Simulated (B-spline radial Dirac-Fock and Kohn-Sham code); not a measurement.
**Scattering functions of Th⁷³⁺**

System: thorium as Th⁷³⁺, [Ne] 3s2 3p5.

Calculated with an atomic code on a B-spline grid, using configuration-average Dirac-Fock orbitals. f₀ is the Fourier transform of the spherical electron density, S the Waller-Hartree incoherent function, and s = sin θ/λ.

| s (Å⁻¹) | f₀ | S |
| --- | --- | --- |
| 0 | 17.000 | 0.000 |
| 0.05 | 16.996 | 0.004 |
| 0.1 | 16.986 | 0.017 |
| 0.15 | 16.967 | 0.038 |
| 0.2 | 16.942 | 0.067 |
| 0.25 | 16.910 | 0.104 |
| 0.3 | 16.871 | 0.149 |
| 0.35 | 16.824 | 0.203 |
| 0.4 | 16.771 | 0.264 |
| 0.45 | 16.711 | 0.332 |
| 0.5 | 16.644 | 0.408 |
| 0.6 | 16.492 | 0.580 |
| 0.7 | 16.315 | 0.778 |
| 0.8 | 16.114 | 0.999 |
| 0.9 | 15.892 | 1.241 |
| 1 | 15.649 | 1.502 |
| 1.1 | 15.389 | 1.777 |
| 1.2 | 15.112 | 2.065 |
| 1.4 | 14.518 | 2.668 |
| 1.6 | 13.884 | 3.290 |
| 1.8 | 13.224 | 3.913 |
| 2 | 12.556 | 4.525 |
| 2.5 | 10.929 | 5.945 |
| 3 | 9.486 | 7.166 |
| 3.5 | 8.302 | 8.187 |
| 4 | 7.380 | 9.041 |
| 5 | 6.131 | 10.382 |
| 6 | 5.300 | 11.423 |

f₀ starts at the number of electrons, 17, and has fallen to half at s ≈ 3.42 Å⁻¹. The sum of ⟨r²⟩ over the electrons is 0.1964 bohr².
